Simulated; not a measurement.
All-electron atom: neutral oganesson in [Rn] 5f14 6d10 7s2 7p6 (a chosen configuration; the ground configuration is not known). Method: non-relativistic Kohn-Sham, PBE, spin-polarised, spherical densities, point nucleus; relativity is left out, which matters for an element this heavy; computed with a radial shooting solver on a logarithmic mesh with Libxc functionals.

Unscreened Slater integrals over Kohn-Sham orbitals (cm^-1). They are taken over the spin-up orbitals.

| integral | value |
|---|---|
| F0(7p,7p) | 70745 |
| F2(7p,7p) | 38684 |
| F0(7p,7s) | 76251 |
| G1(7p,7s) | 51147 |
| F0(7p,6d) | 87276 |
| F2(7p,6d) | 27242 |
| G1(7p,6d) | 7348.0 |
| G3(7p,6d) | 7000.5 |
| F0(7p,6p) | 88728 |
| F2(7p,6p) | 23001 |
| G0(7p,6p) | 3352.3 |
| G2(7p,6p) | 4783.8 |
| F0(7s,7s) | 83661 |
| F0(7s,6d) | 100410 |
| G2(7s,6d) | 12808 |
| F0(7s,6p) | 102620 |
| G1(7s,6p) | 6647.7 |
| F0(6d,6d) | 156050 |
| F2(6d,6d) | 84862 |
| F4(6d,6d) | 58132 |
| F0(6d,6p) | 167370 |
| F2(6d,6p) | 89680 |
| G1(6d,6p) | 111190 |
| G3(6d,6p) | 70769 |
| F0(6p,6p) | 182360 |
| F2(6p,6p) | 100650 |

The run behind this took 0.55 s (wall time) on one thread (processor not recorded).
